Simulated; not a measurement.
Reactions of `N[SiH](F)N[SiH](N)F`.

Isolated molecules relaxed with PBE0-D4/def2-TZVP; ΔE leaves out vibrations. CCSD(T)/CBS adds triple-zeta CCSD(T) − MP2 to the extrapolated MP2 energy (def2 sets, frozen cores). This one scheme is used for every species, atoms too. DFT in def2-TZVPP. No spin–orbit coupling; open shells (•) take unrestricted orbitals. Spin–orbit coupling would lower the free atoms: a little for F, Si. Elements past krypton have def2 core potentials. For Mo outer-core shells are correlated without core-valence functions, so the limit isn't a true one: a few kJ/mol of doubt a bond, and 10 to 20 or more in all where bonds break to atoms. Each species was taken in one conformer, which may not be the lowest.

```tsv
reaction	ωB97M-V (kJ/mol)	CCSD/CBS(def2) (kJ/mol)	PBE-D4 (kJ/mol)	HF/CBS(def2) (kJ/mol)	CCSD(T)/CBS(def2) (kJ/mol)
`N[Si@H](F)N[Si@H](N)F` + CH₃OH → `CO[SiH](N)F` + `N[SiH](N)F`	-35	-38	-29	-51	-35
`N[Si@H](F)N[Si@H](N)F` → 2 F• + 7 H• + 3 N• + 2 Si•	5346	5259	5374	3760	5337
`N[Si@H](F)N[Si@H](N)F` + `[OH][Mo]([OH])(=[S])=[S]` → `N[Si@H](O)N[Si@@H](N)F` + `[OH][Mo]([F])(=[S])=[S]`	19	25	14	30	23
`N[Si@H](F)N[Si@H](N)F` + HCl → `N[Si@H](F)N[Si@@H](N)Cl` + H–F	52	50	45	61	48
`N[Si@H](F)N[Si@H](N)F` + `BC` → `B[SiH](N)F` + `CN[SiH](N)F`	202	197	184	194	198
```

Largest T1 diagnostic: 0.025, for `[OH][Mo]([OH])(=[S])=[S]`, so its coupled-cluster energy is less sure.

Wall times of runs on species here (2 to 15 atoms): PBE0-D4/def2-TZVPP single point (13 runs), 0.15 to 8.1 s each on 2 to 4 threads, plus one NVIDIA H100 GPU for 3 of the runs; PBE0-D4/def2-TZVP vibrational analysis (10 runs), 1.2 s to 1.8 min each on 2 to 4 threads. They ran on various AMD EPYC, Arm Neoverse and Intel Xeon processors (where recorded). Some hosts and some GPUs were shared with other jobs. The program was a development build.
